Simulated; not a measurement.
Candidate structures and what became of them. TeO2. Multiplicity 1 throughout.

The numbers are results of PBE/def2-TZVP with def2 ECPs, restricted as run, not measurements.

```json
[
 {"": "A", "start": "bent 90", "first stationary point": "minimum", "final structure": "same bonds, bent, 110°", "point group": "C2v", "ΔE (kcal/mol)": "0.0"},
 {"": "B", "start": "bent 120", "first stationary point": "minimum", "final structure": "same bonds, bent, 110°", "point group": "C2v", "ΔE (kcal/mol)": "0.0"},
 {"": "C", "start": "linear", "first stationary point": "saddle of order 2 (D∞h; linear; against the end: O–Te 1.89 against 1.81 Å; sorted bond angles differing by up to 70°)", "final structure": "same bonds, bent, 110°", "point group": "C2v", "ΔE (kcal/mol)": "0.0"},
 {"": "D", "start": "bent 150", "first stationary point": "minimum", "final structure": "same bonds, bent, 110°", "point group": "C2v", "ΔE (kcal/mol)": "0.0"}
]
```

A symmetric start tends to keep its symmetry and may stop on a saddle point; such points were followed down their imaginary modes. ΔE is the electronic energy of the final structure above the lowest one found. Bonds are judged by distance (1.2 times the sum of covalent radii, 1.32 for bridging hydrogen, 1.5 where pieces are held stiffly; atoms across a flat four-ring of two O, N, S or halogen bridges, and doubly bridged s-block atoms, are not joined). A few starts can't show that the lowest structure is among them.
